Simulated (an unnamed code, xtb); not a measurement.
Molecule: SnCl (charge +1, singlet). SMILES: [Cl][Sn+]

Atoms: Sn1, Cl2. Bonds: Sn1-Cl2.

Optimised bond lengths (Å) and angles (degrees) at several levels: GFN-FF with xtb; GFN1-xTB with xtb; HF/def2-TZVP with the unnamed code; SVWN5/def2-TZVP with the unnamed code; PBE0/def2-TZVP with the unnamed code; wB97X-V/def2-TZVP with the unnamed code; MP2/def2-TZVP with the unnamed code.

```tsv
coordinate	GFN-FF	GFN1-xTB	HF/def2-TZVP	SVWN5/def2-TZVP	PBE0/def2-TZVP	wB97X-V/def2-TZVP	MP2/def2-TZVP
Sn1-Cl2	2.396	2.272	2.257	2.252	2.260	2.250	2.268
```
